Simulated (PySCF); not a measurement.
**¹⁷O shieldings along a series**

GIAO PBE0/pcSseg-1 on GFN2-xTB geometries (PySCF, gas phase, non-relativistic):

```csv
SMILES,IAO charge (e) of O,σ(O) (ppm)
O[SiH2]c1ccncc1,-0.789,312.0
Oc1ccnnc1,-0.454,221.3
Oc1ccncc1F,-0.455,227.4
C=Cc1cnccc1O,-0.459,210.8
Cc1cc(O)ccn1,-0.464,203.6
Oc1ccnc(Cl)c1,-0.455,200.2
C=CCOc1ccncc1,-0.321,199.3
Nc1cnccc1O,-0.484,223.9
CSc1cc(O)ccn1,-0.460,203.4
```

(1) Fit σ(O) as a line in the IAO charge of O. How well does it hold?

(2) A further member, `N#Cc1cc(O)ccn1`, has x = -0.452. What does the line predict, and what does the calculation give?

## Answers

(1) σ = 94.8 − 264.6 x, with x in e; correlation -0.93, rms deviation 11.9 ppm, largest 19.6 ppm at `C=CCOc1ccncc1`. A charge says how many electrons sit at the atom, not how easily they circulate, so such a line holds only within like compounds.

(2) The line gives 214.4 ppm; the calculation 199.6 ppm, a difference of -14.8 ppm, within the usual scatter of the fit.

Run times: 10 timed runs behind this (PBE0/pcSseg-1 NMR shielding; inputs of 11 to 19 atoms) took 16 to 48 s of wall time each (median 23 s), on one thread of Arm Neoverse V1. The hosts were shared with other jobs.
